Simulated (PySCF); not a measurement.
Unknown compound

The spectra below were simulated for a compound C8H11N.

1H NMR (300 MHz, computed): δ 7.32 (m, 1H), 7.30 (d, 1H), 6.91 (m, 1H), 6.73 (d, 1H), 3.42 (br s, 2H), 2.57 (q, 2H), 1.10 (t, 3H).

13C{1H} NMR (computed): δ 149.0 (C), 135.6 (CH), 133.0 (CH), 131.0 (C), 122.9 (CH), 118.3 (CH), 29.5 (CH2), 17.7 (CH3).

Level of theory: GIAO PBE0/pcSseg-1 shieldings, coordinates at the GFN2-xTB level, in PySCF 2.14.0 with density-fitted response routines (a single conformation, no solvent, rapidly exchanging positions averaged, non-relativistic Hamiltonian).

References, each an isolated molecule treated in the same way: 1H and 13C against TMS.

Q: Which candidate is it?
A. CCCc1ccncc1
B. CN(C)c1ccccc1
C. C#C[C@@H]1C[C@@H](C)CC=N1
D. CCCc1ccccn1
E. Cc1ccc(CN)cc1
F. CCc1ccccc1N

A: F. 

- Rings plus π bonds: 4 (1 ring in the answer).
- 8 carbon signals for 8 carbons: no two carbons are equivalent.
- Carbon types of the structure: 2 × C, 4 × CH, 1 × CH2, 1 × CH3, leaving 2 H on heteroatoms.
- δC 149.0: aromatic carbon bearing nitrogen; an ipso carbon deshielded by its heteroatom.
- δC 135.6, 133.0, 122.9, 118.3: aromatic CH.
- δC 131.0: substituted aromatic carbon.
- δH 7.32, 7.30, 6.91, 6.73: hydrogen on an aromatic CH.
- δH 3.42: hydrogen on an aniline-type nitrogen; labile proton, position sensitive to the medium.

The others: Cc1ccc(CN)cc1 would give 6 carbon signals, not 8; CCCc1ccncc1 would give 6 carbon signals, not 8; C#C[C@@H]1C[C@@H](C)CC=N1 would give 9 signals for carbon-bound and other non-exchanging H, not 6; CN(C)c1ccccc1 would give 5 carbon signals, not 8; CCCc1ccccn1 would give 7 signals for carbon-bound and other non-exchanging H, not 6.

OH/NH shifts are gas-phase values; hydrogen bonding in solution moves them, usually downfield. Shifts are as computed. Against solution values, carbons near 30 ppm lie about +3 ppm off and those near 130 ppm about +5 ppm. Of 1211 compounds with measured shifts, 218 miss one by over three times the rms of a fit or turn the order of signals round; such compounds aren't used in these exercises. No couplings were computed; multiplicities are counted from neighbouring protons, with m where these are inequivalent, close in shift, in a saturated or five-membered ring or joined by F or P, and br s for small geminal =CH2 splittings.

Cost: 6 timed runs behind this (PBE0/pcSseg-1 NMR shielding; inputs of 20 atoms) took 34 to 55 s of wall time each (median 36 s), on one thread (processor not recorded).
